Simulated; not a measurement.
A rate constant, worked out

An elementary step of C2H10AlN, singlet (C₂H₇N (CNC) + AlH₃ → C₂H₈AlN ([CH3][N]([CH3])[AlH2]) + H₂; Al–H, H–N broken or loosened, Al–N, H–H formed or tightened). The start structure is the complex of the reactants, bound by 1.53 eV, and the electronic barrier above it is 1.541 eV by CCSD(T) at an estimated basis limit (MP2 extrapolated from triple and quadruple zeta, plus CCSD(T) − MP2 in triple zeta). Basis: def2-TZVPP and def2-QZVPP; cores frozen in the correlated methods. Extrapolation: Hartree–Fock as exp(−7.88 √X), correlation as X^−2.97. Harmonic wavenumbers at PBE0-D4/def2-TZVP, in cm⁻¹:

Start: 115, 200, 201, 219, 268, 362, 454, 515, 551, 756, 763, 769, 940, 1016, 1036, 1089, 1161, 1244, 1278, 1435, 1444, 1464, 1486, 1495, 1501, 1504, 1834, 1836, 1853, 3046, 3048, 3130, 3132, 3161, 3162, 3510.

Saddle: 1144i, 84, 171, 200, 219, 262, 337, 489, 567, 604, 688, 743, 898, 986, 1084, 1106, 1172, 1206, 1286, 1411, 1440, 1465, 1473, 1483, 1498, 1515, 1809, 1871, 1922, 1928, 2988, 2998, 3037, 3049, 3105, 3112.

Problem. Work out the transition-state-theory rate constant at 800 K from these numbers alone (harmonic vibrations; rotation, path degeneracy and anharmonicity left out), and the Wigner tunnelling factor. Use 1 cm⁻¹ = 1.2398 × 10⁻⁴ eV and k_B = 8.617 × 10⁻⁵ eV/K.

Solution. Zero-point energies, half the sums: start 50978/2 cm⁻¹ = 3.1602 eV; saddle, real modes only, 48206/2 cm⁻¹ = 2.9884 eV.
Barrier with zero-point energy: 1.541 + 2.9884 − 3.1602 = 1.3692 eV.
k_BT = 0.06894 eV, so the barrier is 19.86 k_BT.
Vibrational partition functions from the zero-point level, ln q = −Σ ln(1 − exp(−hν/k_BT)): start 11.015, saddle 11.168.
k = (k_BT/h) exp(ln q‡ − ln q) exp(−E0/k_BT), with log₁₀(k_BT/h in s⁻¹) = 13.22: log₁₀ k = 13.22 + (0.153 − 19.86)/2.3026 = 4.66, so k ≈ 5 × 10^(4) s⁻¹.
Wigner factor: 1 + (hν‡/k_BT)²/24 = 1 + (2.06)²/24 = 1.18. A change of 1 kcal/mol (0.043 eV) in the barrier would change k by a factor of 1.9 at this temperature.

No T1 diagnostic of these runs exceeds 0.013.

The step is the kind of exchange with an N–H group that builds nitride films in atomic layer and chemical vapour deposition.

Labels in which every atom is bracketed show which atoms are joined, not bond orders.

For scale, one of the runs: CCSD(T)/def2-TZVPP, 275 basis functions, launched by `dft run in.yaml --threads 4 --pin off --events-out ev --progress --plain --max-ram 9574MiB`. Hardware: 4 CPU threads of an Intel Xeon Platinum 8488C, shared host. Wall time 86 s; peak host memory 7.4 GiB.
